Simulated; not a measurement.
# Nudged elastic band run: CH₅MgSb

Input file:

```yaml
crystal:
  periodic: [false, false, false]
  atoms:
    - { symbol: C, position_ang: [-1.061364, 1.530048, -0.532725] }
    - { symbol: Mg, position_ang: [-0.157504, -0.207678, 0.226115] }
    - { symbol: Sb, position_ang: [1.009228, -2.512401, 1.247904] }
    - { symbol: H, position_ang: [-1.848411, 1.293205, -1.270697] }
    - { symbol: H, position_ang: [-0.329766, 2.185252, -1.037429] }
    - { symbol: H, position_ang: [-1.534777, 2.128058, 0.266205] }
    - { symbol: H, position_ang: [1.488624, -2.859566, -0.378754] }
    - { symbol: H, position_ang: [2.433971, -1.556918, 1.479372] }
basis:
  gaussian: { orbitals: def2-SVP }
hamiltonian:
  xc: b3lyp
neb:
  order_check: false
  images: 9
  f_tol: 0.03
  max_iterations: 33
  final_atoms:
    - { symbol: C, position_ang: [-1.06205318, 1.53021164, -0.53251749] }
    - { symbol: Mg, position_ang: [-0.15837587, -0.20667679, 0.22833657] }
    - { symbol: Sb, position_ang: [1.01139935, -2.5111386, 1.25259759] }
    - { symbol: H, position_ang: [-0.6208354, 2.44509447, -0.0981968] }
    - { symbol: H, position_ang: [-2.14525603, 1.55915403, -0.31764026] }
    - { symbol: H, position_ang: [-0.94670308, 1.60415085, -1.628689] }
    - { symbol: H, position_ang: [1.48218325, -2.86283384, -0.37561815] }
    - { symbol: H, position_ang: [2.43964196, -1.55796175, 1.47171853] }
  initial_path:
    images:
      - { positions_ang: [[-1.061364, 1.530048, -0.532725], [-0.157504, -0.207678, 0.226115], [1.009228, -2.512401, 1.247904], [-1.848411, 1.293205, -1.270697], [-0.329766, 2.185252, -1.037429], [-1.534777, 2.128058, 0.266205], [1.488624, -2.859566, -0.378754], [2.433971, -1.556918, 1.479372]] }
      - { positions_ang: [[-1.04976935, 1.50097433, -0.52364327], [-0.17285451, -0.21416912, 0.3076171], [0.99210387, -2.53189331, 1.13133471], [-1.89781674, 1.31277725, -1.12605158], [-0.39008296, 2.00013717, -1.13249264], [-1.36822189, 2.17887273, 0.18059217], [1.57397974, -2.64286217, -0.40062923], [2.31266284, -1.6038369, 1.56326375]] }
      - { positions_ang: [[-1.0381747, 1.47190067, -0.51456155], [-0.18820502, -0.22066024, 0.38911919], [0.97497974, -2.55138562, 1.01476543], [-1.94722247, 1.33234951, -0.98140616], [-0.45039992, 1.81502234, -1.22755628], [-1.20166678, 2.22968747, 0.09497934], [1.65933548, -2.42615833, -0.42250447], [2.19135467, -1.6507558, 1.6471555]] }
      - { positions_ang: [[-1.02658005, 1.442827, -0.50547982], [-0.20355553, -0.22715136, 0.47062129], [0.95785561, -2.57087792, 0.89819614], [-1.99662821, 1.35192176, -0.83676074], [-0.51071687, 1.62990751, -1.32261992], [-1.03511167, 2.2805022, 0.0093665], [1.74469121, -2.2094545, -0.4443797], [2.07004651, -1.69767469, 1.73104724]] }
      - { positions_ang: [[-1.0149854, 1.41375333, -0.49639809], [-0.21890603, -0.23364248, 0.55212339], [0.94073148, -2.59037023, 0.78162686], [-2.04603395, 1.37149402, -0.69211532], [-0.57103383, 1.44479269, -1.41768356], [-0.86855656, 2.33131694, -0.07624633], [1.83004695, -1.99275067, -0.46625494], [1.94873834, -1.74459359, 1.81493899]] }
      - { positions_ang: [[-1.00339075, 1.38467967, -0.48731636], [-0.23425654, -0.24013361, 0.63362549], [0.92360735, -2.60986254, 0.66505757], [-2.09543969, 1.39106627, -0.5474699], [-0.63135079, 1.25967786, -1.51274721], [-0.70200145, 2.38213167, -0.16185916], [1.91540269, -1.77604683, -0.48813017], [1.82743018, -1.79151249, 1.89883074]] }
      - { positions_ang: [[-1.01512323, 1.41378606, -0.49635659], [-0.21908041, -0.23344224, 0.5525677], [0.94116575, -2.59011775, 0.78256558], [-1.80051883, 1.60187191, -0.45761528], [-0.93413184, 1.31957309, -1.27372582], [-0.75094178, 2.22653551, -0.45522513], [1.8287588, -1.99340423, -0.46562777], [1.94987253, -1.74480234, 1.8134083]] }
      - { positions_ang: [[-1.02685572, 1.44289246, -0.50539681], [-0.20390427, -0.22675088, 0.47150992], [0.95872415, -2.57037296, 0.90007358], [-1.50559797, 1.81267755, -0.36776066], [-1.23691289, 1.37946832, -1.03470443], [-0.7998821, 2.07093934, -0.74859109], [1.74211491, -2.21076164, -0.44312536], [2.07231489, -1.69809219, 1.72798586]] }
      - { positions_ang: [[-1.0385882, 1.47199885, -0.51443704], [-0.18872814, -0.22005952, 0.39045214], [0.97628255, -2.55062817, 1.01758158], [-1.21067711, 2.02348319, -0.27790604], [-1.53969393, 1.43936356, -0.79568304], [-0.84882243, 1.91534318, -1.04195706], [1.65547102, -2.42811904, -0.42062296], [2.19475725, -1.65138205, 1.64256342]] }
      - { positions_ang: [[-1.05032069, 1.50110525, -0.52347726], [-0.17355201, -0.21336816, 0.30939436], [0.99384095, -2.53088339, 1.13508958], [-0.91575626, 2.23428883, -0.18805142], [-1.84247498, 1.49925879, -0.55666165], [-0.89776276, 1.75974701, -1.33532303], [1.56882714, -2.64547644, -0.39812055], [2.3171996, -1.6046719, 1.55714098]] }
      - { positions_ang: [[-1.06205318, 1.53021164, -0.53251749], [-0.15837587, -0.20667679, 0.22833657], [1.01139935, -2.5111386, 1.25259759], [-0.6208354, 2.44509447, -0.0981968], [-2.14525603, 1.55915403, -0.31764026], [-0.94670308, 1.60415085, -1.628689], [1.48218325, -2.86283384, -0.37561815], [2.43964196, -1.55796175, 1.47171853]] }
```

Launched with:

```bash
$ dft run input.yaml --threads 1 --pin off --max-ram 2048MiB --backend cpu --events-out ev --progress --plain --runs-dir out
```

Output, in part (warnings, iteration lines, the closing report on the highest movable image, with atoms numbered from 0):

```
NEB end point (image 0): max|allowed force component| = 7.348e-3 eV/Å (the criterion of neb.relax_end_points is 1.000e-2)
NEB end point (image 10): max|allowed force component| = 9.086e-3 eV/Å (the criterion of neb.relax_end_points is 1.000e-2)
NEB iter   1: max|band force component| = 9.453e1 eV/Å  barrier→ = 34.9447 eV  barrier← = 34.9447 eV  Δτ_max = 0.1918 Å  (281 SCF iters)
NEB iter   2: max|band force component| = 5.556e1 eV/Å  barrier→ = 19.3402 eV  barrier← = 19.3402 eV  Δτ_max = 0.1975 Å  (256 SCF iters)
NEB iter   3: max|band force component| = 2.061e1 eV/Å  barrier→ = 7.4168 eV  barrier← = 7.4168 eV  Δτ_max = 0.2000 Å  (254 SCF iters)
NEB iter   4: max|band force component| = 1.108e1 eV/Å  barrier→ = 2.8122 eV  barrier← = 2.8122 eV  Δτ_max = 0.1998 Å  (254 SCF iters)
NEB iter   5: max|band force component| = 4.257e0 eV/Å  barrier→ = 0.7161 eV  barrier← = 0.7162 eV  Δτ_max = 0.2000 Å  (256 SCF iters)
NEB iter   6: max|band force component| = 1.508e0 eV/Å  barrier→ = 0.1349 eV  barrier← = 0.1349 eV  Δτ_max = 0.1524 Å  (258 SCF iters)
NEB iter   7: max|band force component| = 6.770e-1 eV/Å  barrier→ = 0.0316 eV  barrier← = 0.0316 eV  Δτ_max = 0.0740 Å  (255 SCF iters)
NEB iter   8: max|band force component| = 4.834e-1 eV/Å  barrier→ = 0.0100 eV  barrier← = 0.0100 eV  CI = image 8  Δτ_max = 0.0474 Å  (254 SCF iters)
NEB iter   9: max|band force component| = 1.970e-1 eV/Å  barrier→ = 0.0027 eV  barrier← = 0.0027 eV  CI = image 8  Δτ_max = 0.0285 Å  (246 SCF iters)
NEB iter  10: max|band force component| = 8.343e-2 eV/Å  barrier→ = 0.0011 eV  barrier← = 0.0011 eV  CI = image 8  Δτ_max = 0.0385 Å  (235 SCF iters)
NEB iter  11: max|band force component| = 6.267e-2 eV/Å  barrier→ = 0.0006 eV  barrier← = 0.0006 eV  CI = image 8  Δτ_max = 0.0258 Å  (231 SCF iters)
NEB iter  12: max|band force component| = 6.116e-2 eV/Å  barrier→ = 0.0002 eV  barrier← = 0.0002 eV  CI = image 7  Δτ_max = 0.0227 Å  (209 SCF iters)
NEB iter  13: max|band force component| = 3.103e-2 eV/Å  barrier→ = 0.0001 eV  barrier← = 0.0001 eV  CI = image 8  Δτ_max = 0.0147 Å  (193 SCF iters)
NEB iter  14: max|band force component| = 3.801e-2 eV/Å  barrier→ = 0.0003 eV  barrier← = 0.0003 eV  CI = image 7  Δτ_max = 0.0074 Å  (187 SCF iters)
NEB iter  15: max|band force component| = 2.395e-2 eV/Å  barrier→ = 0.0000 eV  barrier← = 0.0001 eV  CI = image 7  Δτ_max = 0.0000 Å  (415 SCF iters)
Total energy: -13100.72711870 eV, -481.4428416203 hartree
Atom 0 at    -1.086166     1.508443    -0.543198 Å, force     0.006298     0.023954    -0.009022 eV/Å
Atom 1 at    -0.183505    -0.266071     0.125645 Å, force     0.000096    -0.004439    -0.000501 eV/Å
Atom 2 at     0.983484    -2.624670     1.016724 Å, force    -0.007441    -0.003967    -0.002007 eV/Å
Atom 3 at    -1.780246     1.926196     0.207893 Å, force     0.004250    -0.000871     0.003950 eV/Å
Atom 4 at    -1.668839     1.351801    -1.468526 Å, force     0.001433    -0.007732    -0.002060 eV/Å
Atom 5 at    -0.336594     2.290447    -0.762369 Å, force    -0.012115    -0.011202     0.006897 eV/Å
Atom 6 at     1.947104    -2.565695    -0.420379 Å, force     0.001732     0.003048     0.005190 eV/Å
Atom 7 at     2.124763    -1.620452     1.844200 Å, force     0.005746     0.001210    -0.002447 eV/Å
Dipole moment:    -0.160757     0.130491    -0.041251 e Å
```

It converged. The top lies less than 8 meV above the higher end, about what the thresholds resolve: the motion is nearly free. A vibrational analysis at the climbing image gives no mode beyond 40i cm⁻¹: the surface is too flat there to confirm a saddle point.

Final band:

```tsv
image	path coordinate (Å)	energy (eV)
0	0.00	0.000
1	0.42	0.000
2	0.84	0.000
3	1.26	0.000
4	1.68	0.000
5	2.10	0.000
6	2.52	0.000
7	2.94	0.000
8	3.37	0.000
9	3.80	0.000
10	4.22	0.000
```

Time of the run: 14 min on 1 thread of Arm Neoverse N1, with other jobs on the host, peak memory 0.18 GiB.
